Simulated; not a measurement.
```yaml
crystal:
  periodic: [false, false, false]
  atoms:
    - {symbol: C, position_ang: [1.857247, -2.640614, 1.600133]}
    - {symbol: O, position_ang: [0.120515, -0.623915, 1.337600]}
    - {symbol: C, position_ang: [-0.077245, 0.386040, -0.917389]}
    - {symbol: O, position_ang: [1.049823, -0.147855, -2.872319]}
    - {symbol: C, position_ang: [-2.093914, 2.558716, -0.902313]}
    - {symbol: F, position_ang: [-1.324151, 4.335154, 0.755102]}
    - {symbol: F, position_ang: [-2.226637, 3.691136, -3.217156]}
    - {symbol: F, position_ang: [-4.320532, 1.669337, -0.296702]}
    - {symbol: H, position_ang: [1.748378, -3.152236, 3.486973]}
    - {symbol: H, position_ang: [3.783991, -1.965307, 1.191538]}
    - {symbol: H, position_ang: [1.473081, -4.159572, 0.158146]}
basis:
  gaussian: {orbitals: pcseg-2, nuclear_model: gaussian}
hamiltonian: {xc: {name: revPBE}, dispersion: d4}
```

```sh
$ dft run in.yaml --threads 2 --pin off --events-out ev --progress --plain --max-ram 22528MiB --backend cuda --devices 0, --max-vram 18GiB
```

It prints (some lines left out):

```
Functional definition: revPBE
1409 factors; their error is unknown
mean field evaluation 1: about -15276.8545 eV, gradient 1.6e2 eV
mean field evaluation 2: about -13049.0746 eV, gradient 5.1e2 eV
mean field evaluation 4: about -13561.1329 eV, gradient 3.9e2 eV
mean field evaluation 8: about -15360.9795 eV, gradient 1.6e1 eV
mean field evaluation 16: about -15364.1897 eV, gradient 1.6e0 eV
mean field evaluation 32: about -15364.1336 eV, gradient 4.1e-2 eV
mean field evaluation 160: about -15364.1317 eV, gradient 1.7e-2 eV
mean field evaluation 224: about -15364.1304 eV, gradient 5.3e-2 eV
mean field -15364.13359459 eV, -564.6214954172 hartree, gradient 2.8e-6 eV, S^2 0.000000; 10 other end points of the search recorded, 0 dependent functions left out
reference -15364.13368240 eV, -564.6214986444 hartree; 32, 32 occupied and 250, 250 virtual orbitals, 1409 factors
Total energy: -15364.49560520 eV, -564.6347990618 hartree
```

In this input the coordinates are in bohr but typed as ångström. Self-consistency was reached. The result belongs to that input, not to the molecule as meant.
